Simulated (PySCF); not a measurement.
## Finite-field polarisability of Ne²⁺ (neon, charge +2)

[He] 2s2 2p4, high-spin 3P determinant. All numbers are calculated (PySCF 2.14, scalar relativity by spin-free X2C-1e, in x2c-TZVPPall with one added diffuse shell each of s, p, d type (6s4p3d1f, 40 functions)). Frozen: 1s2. Energy changes in a uniform field (μhartree):

| axis | F (au) | HF | MP2 | CCSD | CCSD(T) |
| --- | --- | --- | --- | --- | --- |
| x | 0.015 | -100.624 | -100.893 | -100.731 | -100.792 |
| x | 0.03 | -402.505 | -403.587 | -402.941 | -403.185 |
| y | 0.017 | -98.025 | -100.463 | -100.846 | -101.000 |
| y | 0.034 | -392.165 | -401.928 | -403.460 | -404.076 |

By symmetry the remaining axis equals x.

Problem. Derive α along x at CCSD(T) from the two fields.

Solution. With ΔE = −αF²/2 − γF⁴/24, α = −(16 ΔE(F) − ΔE(2F))/(6F²) = 0.8959 bohr³.

Problem. And the mean polarisability at each level?

Solution. The components xx, yy, zz at CCSD(T) are 0.8959, 0.6989, 0.8959, the third axis being equal by symmetry to one of the two computed. Means: HF 0.8224, MP2 0.8296, CCSD 0.8295, CCSD(T) 0.8303 bohr³.
